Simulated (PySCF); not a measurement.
Dipole moment and polarisability of Ga(py)Me3

Ga(py)Me3, C8H14GaN.
Structure used (PBE0-D3(BJ)/def2-SVP), in Å, numbered top down from 1:
```xyz
24
C8H14GaN angstrom
Ga     0.0137   -0.0132   -1.5287
N      0.0054   -0.0218    0.6370
C      1.0110    0.5302    1.3192
C      1.0182    0.5924    2.7086
C     -0.0620    0.0573    3.4059
C     -1.1078   -0.5192    2.6887
C     -1.0323   -0.5373    1.3005
H      1.8350    0.9285    0.7216
H      1.8601    1.0521    3.2290
H     -0.0884    0.0880    4.4978
H     -1.9733   -0.9521    3.1932
H     -1.8212   -0.9814    0.6877
C      1.9854   -0.0268   -1.8457
H      2.4993   -0.7947   -1.2436
H      2.4674    0.9455   -1.6487
H      2.1867   -0.2681   -2.9029
C     -0.9657    1.6957   -1.8336
H     -1.0750    1.8898   -2.9137
H     -0.4348    2.5596   -1.4012
H     -1.9810    1.6723   -1.4047
C     -0.9781   -1.7134   -1.8617
H     -2.0624   -1.6225   -1.6800
H     -0.5968   -2.5468   -1.2486
H     -0.8612   -2.0147   -2.9160
```

Level: wB97X-D/def2-SVPD (PySCF), static field, nuclei fixed, core orbitals frozen in the response. The polarisability tensor in these axes (au):

```
x   129.37  12.35  -0.73
y    12.35 112.03   1.24
z    -0.73   1.24 149.31
```

Question: What are the eigenvalues, a third of the trace, and Δα (Δα² = ½Σ(αi − αj)² over the three pairs)?

Answer: Principal values 105.56, 135.79 and 149.36 au; mean 130.24 au = 19.30 Å³ = 21.47 × 10⁻⁴⁰ C²·m²/J; Δα = 38.83 au (30 % of the mean).

Question: What is the dipole moment, and where does it point?

Answer: (-0.03, 0.00, 6.07) D, 6.07 D in size, pointing from the negative to the positive side. Measured along this direction, the outermost atoms are H16, H24 and H18 at the negative end and H10 at the positive end.

Question: In TDDFT the mean static polarisability is Σ f/ω² over all singlet excitations (ω in hartree). How much of it do the 15 lowest give? Their energies (eV) and oscillator strengths: 4.90, 0.0430; 5.00, 0.0012; 5.39, 0.0087; 5.62, 0.0036; 5.65, 0.0016; 5.70, 0.0466; 6.21, 0.0004; 6.50, 0.0241; 6.52, 0.0817; 6.63, 0.0797; 7.36, 0.0032; 7.41, 0.7130; 7.48, 0.0278; 7.57, 0.3106; 7.62, 0.0800.

Answer: They add up to 21.03 au, 16.1 % of the 130.24 au; the largest single term is 9.62 au, from the state at 7.41 eV. Terms in order: 1.33, 0.04, 0.22, 0.08, 0.04, 1.06, 0.01, 0.42, 1.42, 1.34, 0.04, 9.62, 0.37, 4.02, 1.02 au. Higher excitations give the rest. The strengths listed sum to 1.425.

Question: Rayleigh depolarisation ratio (linearly polarised light, static tensor)?

Answer: ρ = 3Δα²/(45ᾱ² + 4Δα²) = 4523.2/(763272 + 6031.0) = 0.00588.

Question: In a dilute gas of rigid molecules at 400 K, how does the orientational term μ²/3kT compare with the electronic polarisability?

Answer: In Gaussian units μ²/3kT = 222.58 Å³ against 19.30 Å³, a ratio of 11.53; the Debye molar polarisation (4π/3)N_A(α + μ²/3kT) is 610.2 cm³/mol, leaving out the vibrational part.

Question: Give the eigenvalues of the traceless quadrupole moment Θ = ½Σq(3rr − r²1), origin at the centre of nuclear charge.

Answer: -14.01, 0.73, 13.27 D·Å. The values depend on the origin, since the dipole doesn't vanish. The electronic extent ⟨r²⟩ about the same centre is 2191 bohr², a root-mean-square distance of 2.48 Å for the 100 electrons.

Question: Find the Langevin capture rate constant for H3+ (3.023 u) meeting this molecule (193.038 u), k = 2.342 × 10⁻⁹ cm³/s × √(α in Å³ / reduced mass in u).

Answer: The reduced mass is 2.98 u, so k = 5.96 × 10⁻⁹ cm³/s. The formula leaves out the permanent dipole, which adds to the capture rate.

One conformer (not necessarily the lowest) at the PBE0-D3(BJ)/def2-SVP geometry, without solvent, vibrations or thermal averaging. The calculation is non-relativistic, for gallium too.

The TDDFT wB97X-D/def2-SVPD run behind this (24 atoms in its input) needed 5.3 min (wall time) on one thread of Arm Neoverse V1, with a peak memory of 1.8 GiB. The host was shared with other jobs.
